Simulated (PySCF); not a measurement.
# Rn: ionisation energy

Rn [Rn] (1S) → Rn⁺ [Xe] 4f14 5d10 6s2 6p5 (2P), as a difference of total energies. All numbers are calculated (PySCF 2.14, a scalar-relativistic core potential, in def2-QZVPP with one added diffuse shell each of s, p, d, f type with the def2 core potential (60 electrons) (8s7p5d5f1g, 98 functions)). Correlated levels: valence: 5s2 5p6 5d10 frozen. The calculations carry no spin-orbit coupling.

```tsv
method	ionisation energy (eV)	difference from reference (eV)
UHF	10.743	-0.005
MP2 (valence)	11.618	+0.870
SCS-MP2 (valence)	11.573	+0.825
CCSD (valence)	11.569	+0.821
CCSD(T) (valence)	11.619	+0.871
```

Reference: 10.748 eV (measured; NIST Atomic Spectra Database, ionization energies).

The reference lies between the lowest fine-structure levels, while these numbers refer to the centres of the terms.

Errors of the correlated levels include the incompleteness of this basis and the frozen core.
